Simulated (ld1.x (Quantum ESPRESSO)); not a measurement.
# Au (Z = 79) RRKJ: all-electron and pseudo phase curves

```json
{"Element": "Au", "Generator": "ld1.x (Quantum ESPRESSO) 7.5", "Type": "norm-conserving RRKJ (Kleinman–Bylander form)", "Functional": "PW91", "Relativity": "scalar-relativistic", "Frozen core": "[Kr] 4d10 4f14", "Valence charge": "19", "Reference configuration": "5s2 5p6 5d10 6s1 6p0", "Partial waves": "5s (bound): rc 1.35 bohr; 5p (bound): rc 1.65 bohr; 5d (bound): rc 1.35 bohr", "Local potential": "all-electron potential smoothed inside 1.50 bohr (lloc = -1)", "Core correction": "a·sin(br)/r model core inside 1.30 bohr"}
```

Occupied shells without a wave of their own: 6s. They enter only through the test configuration that unscreens the potential, and ld1.x also counts them in the model core charge.

The phase is arctan(r·u′/u) with u = r·R(r), unwrapped; energies in Ry, scanned from -10 to 5 Ry. A pole is an energy at which the radial function vanishes at the test radius. The pseudo phase is shifted by a multiple of π to meet the all-electron one at the reference energy, and phase errors are pseudo minus all-electron; the curves can meet again beyond the range given. Levels narrower than the energy grid can be missing from the lists of poles.

| channel | radius (bohr) | reference energy (Ry) | poles, all-electron | poles, pseudo | unbroken range about the reference energy with phases within 0.05 rad | phase error 1 Ry above the reference energy (rad) |
| --- | --- | --- | --- | --- | --- | --- |
| s | 1.80 | -7.97 | -7.70 | -7.70 | below -0.3 | +0.001 |
| p | 1.80 | -4.40 | -3.72 | -3.72 | below 2.5 | -0.000 |
| d | 1.80 | -0.51 | 1.53 | 1.53 | the whole range | +0.000 |

The potential misses its own reference levels by up to 0.3 eV. ld1.x takes every shell without a wave as core, so the model core holds the 6s electrons as well and exchange and correlation see them twice. This cancels in the reference configuration, but the file is broken for other ones, and its errors say nothing about a proper core correction.

Phases in the p channel:

| E (Ry) | all-electron | pseudo |
| --- | --- | --- |
| -10.00 | 1.365 | 1.365 |
| -9.76 | 1.360 | 1.360 |
| -9.52 | 1.356 | 1.356 |
| -9.28 | 1.351 | 1.351 |
| -9.04 | 1.346 | 1.346 |
| -8.80 | 1.340 | 1.340 |
| -8.56 | 1.334 | 1.334 |
| -8.32 | 1.327 | 1.327 |
| -8.08 | 1.320 | 1.320 |
| -7.84 | 1.311 | 1.311 |
| -7.60 | 1.301 | 1.301 |
| -7.36 | 1.290 | 1.290 |
| -7.12 | 1.276 | 1.276 |
| -6.88 | 1.260 | 1.260 |
| -6.64 | 1.240 | 1.240 |
| -6.40 | 1.215 | 1.215 |
| -6.16 | 1.182 | 1.182 |
| -5.92 | 1.135 | 1.135 |
| -5.68 | 1.065 | 1.064 |
| -5.44 | 0.945 | 0.945 |
| -5.20 | 0.707 | 0.706 |
| -4.96 | 0.149 | 0.148 |
| -4.72 | -0.706 | -0.706 |
| -4.48 | -1.181 | -1.181 |
| -4.24 | -1.387 | -1.387 |
| -4.00 | -1.495 | -1.495 |
| -3.76 | -1.561 | -1.561 |
| -3.52 | -1.607 | -1.607 |
| -3.28 | -1.641 | -1.641 |
| -3.04 | -1.667 | -1.667 |
| -2.80 | -1.689 | -1.690 |
| -2.56 | -1.709 | -1.709 |
| -2.32 | -1.726 | -1.726 |
| -2.08 | -1.742 | -1.742 |
| -1.84 | -1.756 | -1.757 |
| -1.60 | -1.771 | -1.772 |
| -1.36 | -1.785 | -1.786 |
| -1.12 | -1.800 | -1.801 |
| -0.88 | -1.814 | -1.816 |
| -0.64 | -1.829 | -1.832 |
| -0.40 | -1.845 | -1.848 |
| -0.16 | -1.862 | -1.866 |
| 0.08 | -1.881 | -1.885 |
| 0.32 | -1.900 | -1.905 |
| 0.56 | -1.922 | -1.928 |
| 0.80 | -1.946 | -1.954 |
| 1.04 | -1.973 | -1.983 |
| 1.28 | -2.004 | -2.017 |
| 1.52 | -2.040 | -2.056 |
| 1.76 | -2.081 | -2.102 |
| 2.00 | -2.130 | -2.157 |
| 2.24 | -2.189 | -2.225 |
| 2.48 | -2.261 | -2.308 |
| 2.72 | -2.349 | -2.414 |
| 2.96 | -2.458 | -2.547 |
| 3.20 | -2.594 | -2.714 |
| 3.44 | -2.762 | -2.917 |
| 3.68 | -2.961 | -3.150 |
| 3.92 | -3.182 | -3.391 |
| 4.16 | -3.406 | -3.614 |
| 4.40 | -3.613 | -3.804 |
| 4.64 | -3.790 | -3.958 |
| 4.88 | -3.935 | -4.079 |

The calculation behind this needed 5.5 s on one thread (processor not recorded).
